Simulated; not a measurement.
Reactions of ClGeH6NSi (`N[SiH](Cl)[GeH3]`).

Isolated molecules relaxed with PBE0-D4/def2-TZVP; ΔE leaves out vibrations. CCSD(T)/CBS is the MP2 limit (def2-TZVPP, def2-QZVPP) plus CCSD(T) − MP2 in def2-TZVPP, frozen cores. This one scheme is used for every species. Functionals use def2-TZVPP. For Ge outer-core shells are correlated without core-valence functions, which leaves a few kJ/mol of doubt a bond. Scalar relativity is left out up to krypton. Each species was taken in one conformer, which may not be the lowest.

```json
{"reaction": "`N[SiH](Cl)[GeH3]` + H₂O → `O[SiH](Cl)[GeH3]` + NH₃", "r2SCAN-D4 (kJ/mol)": "-40", "HF/CBS(def2) (kJ/mol)": "-43", "PBE0-D4 (kJ/mol)": "-34", "CCSD(T)/CBS(def2) (kJ/mol)": "-35"}
{"reaction": "`N[SiH](Cl)[GeH3]` + CH₃OH → `CO[SiH](Cl)[GeH3]` + NH₃", "r2SCAN-D4 (kJ/mol)": "-34", "HF/CBS(def2) (kJ/mol)": "-36", "PBE0-D4 (kJ/mol)": "-30", "CCSD(T)/CBS(def2) (kJ/mol)": "-34"}
{"reaction": "`N[SiH](Cl)[GeH3]` + `NN([SiH3])[SiH3]` → `[SiH3][N]([SiH3])[GeH3]` + `N[SiH](N)Cl`", "r2SCAN-D4 (kJ/mol)": "-245", "HF/CBS(def2) (kJ/mol)": "-272", "PBE0-D4 (kJ/mol)": "-233", "CCSD(T)/CBS(def2) (kJ/mol)": "-258"}
{"reaction": "`N[SiH](Cl)[GeH3]` → `[Cl][GeH3]` + `N[SiH]`", "r2SCAN-D4 (kJ/mol)": "226", "HF/CBS(def2) (kJ/mol)": "181", "PBE0-D4 (kJ/mol)": "223", "CCSD(T)/CBS(def2) (kJ/mol)": "213"}
{"reaction": "`N[SiH](Cl)[GeH3]` + H₂S → `N[SiH](S)Cl` + GeH₄", "r2SCAN-D4 (kJ/mol)": "-55", "HF/CBS(def2) (kJ/mol)": "-61", "PBE0-D4 (kJ/mol)": "-51", "CCSD(T)/CBS(def2) (kJ/mol)": "-53"}
```

Largest T1 diagnostic: 0.015, for `N[SiH]`.

Wall-clock times of runs on species here (3 to 13 atoms): PBE0-D4/def2-TZVPP single point (14 runs), 0.2 to 13 s each; PBE0-D4/def2-TZVP vibrational analysis (11 runs), 0.8 s to 4 min each. They ran on 2 to 4 threads of various AMD EPYC, Arm Neoverse and Intel Xeon processors (where recorded). Some hosts were shared with other jobs. The program was a development build.
